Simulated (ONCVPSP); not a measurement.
# PBEsol ONCV dataset for O (Z = 8), scalar-relativistic all-electron reference.

* Element: oxygen
* Generator: ONCVPSP 4.0.1
* Type: optimised norm-conserving Vanderbilt (ONCV)
* Functional: PBEsol
* Relativity: scalar-relativistic
* Frozen core: [He]
* Valence charge: 6
* Reference configuration: 2s2 2p4
* Partial waves: 2s: rc 0.55 bohr, ncon 4, nbas 9, qcut 14.1 1/bohr, 2 projectors, debl 2.4 Ha; 2p: rc 2.05 bohr, ncon 4, nbas 6, qcut 6.5 1/bohr, 3 projectors, debl 0.3 Ha
* Local potential: polynomial inside 0.45 bohr (lpopt 2, dvloc0 -1 Ha)
* Core correction: none

All-electron outer shells of the reference configuration (PBEsol, scalar-relativistic, ld1.x):

```json
{"shell": "1s", "level (eV)": "-512.77", "outermost node (bohr)": "–", "outermost maximum (bohr)": "0.13"}
{"shell": "2s", "level (eV)": "-23.81", "outermost node (bohr)": "0.28", "outermost maximum (bohr)": "0.87"}
{"shell": "2p", "level (eV)": "-8.97", "outermost node (bohr)": "–", "outermost maximum (bohr)": "0.82"}
```

Task: Does this generation succeed?

Result: No. ONCVPSP 4.0.1 stopped with "ERROR pspot: first pseudo wave function has node, program will stop": the optimised pseudo-wave of the first projector has a node, so the radial equation cannot be inverted for a potential. It happened in the s channel.

Time and hardware: the ONCVPSP run behind this lasted 0.32 s of wall time on one thread (processor not recorded).
